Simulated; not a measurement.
Match the barriers

Saddle point of C2H8BNO, closed shell (C₂H₈BNO ([CH3][N]([CH3])[BH][OH]) → BHO ([BH][O]) + C₂H₇N (CNC) (still joined by a long B–N bond); bonds formed: N2–H6; bonds broken: O5–H6; bonds weakened to dative contacts: B1–N2), PBE0-D4/def2-TZVP structure:

```json
{"atom": "B1", "x (Å)": "-0.9041", "y (Å)": "0.6640", "z (Å)": "1.1269"}
{"atom": "N2", "x (Å)": "0.1543", "y (Å)": "0.1099", "z (Å)": "0.1179"}
{"atom": "C3", "x (Å)": "0.4255", "y (Å)": "-1.3186", "z (Å)": "0.1687"}
{"atom": "C4", "x (Å)": "0.1082", "y (Å)": "0.6362", "z (Å)": "-1.2377"}
{"atom": "O5", "x (Å)": "-0.1531", "y (Å)": "1.3639", "z (Å)": "1.9303"}
{"atom": "H6", "x (Å)": "0.6463", "y (Å)": "0.8526", "z (Å)": "1.0392"}
{"atom": "H7", "x (Å)": "-2.0776", "y (Å)": "0.4348", "z (Å)": "1.0731"}
{"atom": "H8", "x (Å)": "-0.3576", "y (Å)": "-1.8916", "z (Å)": "-0.3396"}
{"atom": "H9", "x (Å)": "1.3823", "y (Å)": "-1.5399", "z (Å)": "-0.3120"}
{"atom": "H10", "x (Å)": "0.4771", "y (Å)": "-1.6457", "z (Å)": "1.2086"}
{"atom": "H11", "x (Å)": "-0.6917", "y (Å)": "0.1670", "z (Å)": "-1.8208"}
{"atom": "H12", "x (Å)": "1.0585", "y (Å)": "0.4548", "z (Å)": "-1.7470"}
{"atom": "H13", "x (Å)": "-0.0681", "y (Å)": "1.7127", "z (Å)": "-1.2077"}
```

Basis: def2-TZVPP, with def2-QZVPP for the basis limit; cores frozen in the correlated methods. Extrapolation: Hartree–Fock as exp(−7.88 √X), correlation as X^−2.97. Four methods, as single points on the PBE0-D4 structures, gave these electronic barriers from the start structure: 180.0, 190.1, 215.8, 247.4 kJ/mol.

Task: The methods were, in alphabetical order, BHLYP-D4, BLYP-D4, HF, PBE0-D4. Which gave which? (A judgement: the text doesn't fix the answer.)

Result: The calculation gives: BLYP-D4 180.0; PBE0-D4 190.1; BHLYP-D4 215.8; HF 247.4 kJ/mol. For comparison, CCSD(T) at an estimated basis limit (MP2 extrapolated from triple and quadruple zeta, plus CCSD(T) − MP2 in triple zeta) gives 194.0 kJ/mol.

T1 diagnostic: at most 0.015.

Labels in which every atom is bracketed show which atoms are joined, not bond orders.

For scale, one of the runs: CCSD(T)/def2-TZVPP, 267 basis functions, launched by `dft run in.yaml --threads 8 --pin off --events-out ev --progress --plain --max-ram 19148MiB`. Hardware: 8 CPU threads of an Intel Xeon Platinum 8488C, shared host. Wall time 91 s; peak host memory 7.3 GiB.
